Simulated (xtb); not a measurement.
xtb input (GFN2-xTB):

```bash
xtb mol.xyz --gfn 2 --sp --chrg 0 --uhf 1
```
mol.xyz:
```
3

As    -0.02388811    -0.04908631    -0.02812370
H     -0.00211194     1.45250692    -0.32091890
H      0.79041952     0.16734137     1.24900104
```

End of the output:

```
         :::::::::::::::::::::::::::::::::::::::::::::::::::::
         ::                     SUMMARY                     ::
         :::::::::::::::::::::::::::::::::::::::::::::::::::::
         :: total energy              -3.329355548412 Eh    ::
         :: gradient norm              0.011361958586 Eh/a0 ::
         :: HOMO-LUMO gap              4.226001450477 eV    ::
         ::.................................................::
         :: SCC energy                -3.337807105700 Eh    ::
         :: -> isotropic ES           -0.001830531039 Eh    ::
         :: -> anisotropic ES          0.000081028680 Eh    ::
         :: -> anisotropic XC          0.000974204673 Eh    ::
         :: -> dispersion             -0.000639854624 Eh    ::
         :: repulsion energy           0.008451557288 Eh    ::
         :: add. restraining           0.000000000000 Eh    ::
         :: total charge              -0.000000000000 e     ::
         :::::::::::::::::::::::::::::::::::::::::::::::::::::

           -------------------------------------------------
          |                Property Printout                |
           -------------------------------------------------

    * Orbital Energies and Occupations

         #    Occupation            Energy/Eh            Energy/eV
      -------------------------------------------------------------
         1        2.0000           -0.5944433             -16.1756
         2        2.0000           -0.4349893             -11.8367
         3        2.0000           -0.4123143             -11.2196
         4        1.0000           -0.3185078              -8.6670 (HOMO)
         5                         -0.1632051              -4.4410 (LUMO)
         6                         -0.0862017              -2.3457
         7                          0.0111817               0.3043
         8                          0.0132318               0.3601
         9                          0.0166540               0.4532
        10                          0.4088546              11.1255
        11                          0.7310506              19.8929
      -------------------------------------------------------------
                  HL-Gap            0.1553027 Eh            4.2260 eV
             Fermi-level           -0.3031338 Eh           -8.2487 eV

     #   Z          covCN         q      C6AA      α(0)
     1  33 As       1.936     0.083   229.518    28.415
     2   1 H        0.968    -0.041     3.877     3.077
     3   1 H        0.968    -0.041     3.877     3.077

 Mol. C6AA /au·bohr⁶  :        362.855390
 Mol. C8AA /au·bohr⁸  :      21460.898104
Note: The following floating-point exceptions are signalling: IEEE_DENORMAL
normal termination of xtb
 Mol. α(0) /au        :         34.569625

Wiberg/Mayer (AO) data.
largest (>0.10) Wiberg bond orders for each atom

 ---------------------------------------------------------------------------
     #   Z sym  total        # sym  WBO       # sym  WBO       # sym  WBO
 ---------------------------------------------------------------------------
     1  33 As   1.990 --     3 H    0.995     2 H    0.995
     2   1 H    0.998 --     1 As   0.995
     3   1 H    0.998 --     1 As   0.995
 ---------------------------------------------------------------------------

Topologies differ in total number of bonds
Writing topology from bond orders to xtbtopo.mol

molecular dipole:
                 x           y           z       tot (Debye)
 q only:       -0.065      -0.134      -0.077
   full:        0.048       0.099       0.057       0.314
molecular quadrupole (traceless):
                xx          xy          yy          xz          yz          zz
 q only:        0.188      -0.028      -0.146      -0.219       0.058      -0.042
  q+dip:       -0.081       0.023       0.069       0.092      -0.008       0.011
   full:        0.247      -0.288      -0.337      -0.257      -0.297       0.090

           -------------------------------------------------
          | TOTAL ENERGY               -3.329355548412 Eh   |
          | GRADIENT NORM               0.011361958586 Eh/α |
          | HOMO-LUMO GAP               4.226001450477 eV   |
           -------------------------------------------------

------------------------------------------------------------------------
------------------------------------------------------------------------
 total:
 SCF:
```
